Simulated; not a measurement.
Input (RI-MP2/def2-QZVPPD):
A basis named .json is the Basis Set Exchange file of that set.

Input:
```yaml
crystal:
  periodic: [false, false, false]
  atoms:
    - {symbol: Rb, position_ang: [-0.00000000, -0.00000000, -0.47935972]}
    - {symbol: F, position_ang: [0.00000000, 0.00000000, 1.97070106]}
basis:
  gaussian:
    orbitals: def2-QZVPPD.json
    fitting: {mean_field: def2-universal-jkfit, correlation: def2-QZVPPD-RIFIT.json}
total_charge: -1
magnetization: {spin_polarized: true, initial_magnetization: 1}
correlation: {method: mp2, electrons: outside_noble_gas}
```

End of the output:

```
integrals: 0.04 GiB planned
188 factors; integrals over basis functions are off by at most 1.4e0 eV
337 factors; integrals over basis functions are off by at most 1.2e0 eV
mean field: 0.19 GiB planned
mean field evaluation 1: about -3349.7871 eV, gradient 3.6e1 eV
mean field evaluation 2: about -3352.4645 eV, gradient 3.8e1 eV
mean field evaluation 4: about -3356.0358 eV, gradient 1.9e0 eV
mean field evaluation 8: about -3356.1372 eV, gradient 2.1e-3 eV
mean field evaluation 16: about -3355.4773 eV, gradient 7.9e-1 eV
mean field evaluation 32: about -3355.6693 eV, gradient 1.9e0 eV
mean field evaluation 64: about -3352.4646 eV, gradient 3.8e1 eV
mean field -3356.13716546 eV, -123.3357659593 hartree, gradient 1.6e-6 eV, S^2 0.750057; 12 other end points of the search recorded, 0 dependent functions left out
5 core orbitals not correlated, not the lowest: weight in the atoms' cores, before any rotation towards them, 0.977 or more for the frozen orbitals, at most 0.013 for the correlated occupied ones
reference -3356.13716546 eV, -123.3357659593 hartree; 5, 4 occupied and 119, 120 virtual orbitals, 337 factors
second order -8.33730109 eV of doubles, -0.00000000 eV of singles
Total energy: -3364.47446655 eV, -123.6421561230 hartree
```
